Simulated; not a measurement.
C2H4SSi can be A, `C#C[SiH2]S`, or B, `[SiH3]C1=CS1`.

Gas-phase electronic energies from the program, PBE0-D4/def2-TZVP geometries. CCSD(T)/CBS is the MP2 limit (def2-TZVPP, def2-QZVPP) plus CCSD(T) − MP2 in def2-TZVPP, frozen cores. Functionals use def2-TZVPP. B3LYP here is the variant with VWN-RPA as its local correlation; programs differ in this. Each species was taken in one conformer, which may not be the lowest.

Which is lower in electronic energy at CCSD(T)/CBS, and by how much? (An estimate is asked.)

The program gave: A, by 169.4 kJ/mol.

Give E(B) − E(A) in kJ/mol with PBE0-D4, ωB97M-V, LDA (SPW92), B2PLYP, HF/def2-TZVPP, PBE-D4, B3LYP-D4. (Estimate.)

The calculation gave: PBE0-D4 152.0, ωB97M-V 165.7, LDA (SPW92) 136.1, B2PLYP 170.0, HF/def2-TZVPP 195.9, PBE-D4 144.0, B3LYP-D4 163.8. None reverses the order clearly.

Does the order hold for the free energy at 298.15 K (harmonic terms from PBE0-D4)? (Estimate.)

The program gave: Yes: G(B) − G(A) = +169.3 kJ/mol, for one conformer each.

Largest T1 diagnostic: 0.013.

Leaving LDA and LC-ωPBE aside and taking each functional with its dispersion term where it has one, the values, not all of them listed here, spread over 32.1 kJ/mol, from revPBE-D4 to BHLYP-D4. LDA lies −8.6 kJ/mol from PBE without D4. From BLYP to BHLYP (50 % exact exchange), in def2-TZVPP and without D4, E(B) − E(A) moves by +15.2 kJ/mol.

Wall times of runs on species here (8 atoms): revPBE-D4/def2-TZVPP single point (2 runs), 2.3 to 2.4 s each; BHLYP-D4/def2-TZVPP single point (2 runs), 3.7 s each; wB97M-V/def2-TZVPP single point (2 runs), 13 to 14 s each; PBE0-D4/def2-TZVP vibrational analysis (2 runs), 2 to 2.1 min each. They ran on 2 threads of Arm Neoverse V1. The hosts were shared, so the times are rough. The program was a development build.
